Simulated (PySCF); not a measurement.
A ladder of Hamiltonians for Lr¹⁰¹⁺ (lawrencium, charge +101)

Occupied: 1s1/2. Hartree-Fock calculated with PySCF 2.14 in an even-tempered Gaussian basis (15 s from 38 bohr⁻², ratio 2.7; 13 p from 46 bohr⁻², ratio 2.7), Gaussian nucleus throughout. NR is non-relativistic, sf-X2C the spin-free one-electron X2C Hamiltonian, X2C adds the bare one-electron spin-orbit term, X2C-SNSO screens it by Boettger's factors, DC is four-component Dirac-Coulomb, and the Gaunt and Breit terms are added at first order (total energies over the DC spinors, levels after relaxing the spinors in that mean field). QED terms are absent. Levels marked empty are virtual spinors of this ion.

```csv
level (eV),NR,sf-X2C,X2C,X2C-SNSO
1s1/2,-142570.0,-170719.6,-170719.6,-170719.6
2s1/2 (empty),-34971.6,-43805.9,-43805.9,-43805.9
2p1/2 (empty),-34780.3,-37795.4,-43596.8,-43514.4
2p3/2 (empty),-34780.3,-37795.4,-35998.6,-36014.1
3s1/2 (empty),-15450.7,-18494.8,-18494.8,-18494.8
```

Problem. Where do the four-component calculations put these levels?

Solution. 1s1/2: DC -171008.3, DC+Gaunt -170521.3, DC+Breit -170521.3; 2s1/2 (empty): DC -43848.0, DC+Gaunt -43787.6, DC+Breit -43795.3; 2p1/2 (empty): DC -43515.4, DC+Gaunt -43391.6, DC+Breit -43405.6; 2p3/2 (empty): DC -36031.6, DC+Gaunt -35982.7, DC+Breit -35996.9; 3s1/2 (empty): DC -18506.7, DC+Gaunt -18490.3, DC+Breit -18492.5 (eV).

```tsv
Hamiltonian	E (hartree)	E − E(DC) (hartree)	CPU seconds
NR	-10542.8401	2111.3641	0.18
sf-X2C	-12643.5233	10.6809	0.11
X2C	-12643.5233	10.6809	0.11
X2C-SNSO	-12643.5233	10.6809	0.11
DC	-12654.2042	0.0000	1.9
DC+Gaunt	-12636.2034	18.0008	2.9
DC+Breit	-12636.2034	18.0008	27
```

Weight of the small component: 1s1/2 0.168, 2s1/2 0.0429, 2p1/2 0.0429, 2p3/2 0.0354, 3s1/2 0.0182.

Koopmans' value for the highest occupied level at DC+Breit: 170521.3 eV, against an ionisation energy of 170116 ± 8 eV (theoretical estimate listed by NIST; NIST Atomic Spectra Database, ionization energies); the former lacks relaxation, correlation, QED and recoil.

The whole ladder took 33 s of wall time on 1 thread of Neoverse-V2 (shared host), launched as `OMP_NUM_THREADS=1 python relrun2.py TASK.json OUT` (a driver that calls PySCF for each Hamiltonian).

Dirac-Coulomb iterations, started from the X2C spinors:

```
with_ssss True, with_gaunt False, with_breit False
light speed = 137.03599967994
init E= -12323.5815325313
cycle= 1 E= -12654.2036904473  delta_E= -331  |g|= 7.05  |ddm|= 0.116
cycle= 2 E= -12654.2041971727  delta_E= -0.000507  |g|= 0.0101  |ddm|= 0.0003
cycle= 3 E= -12654.2041971773  delta_E= -4.63e-09  |g|= 2.13e-05  |ddm|= 1.3e-06
```
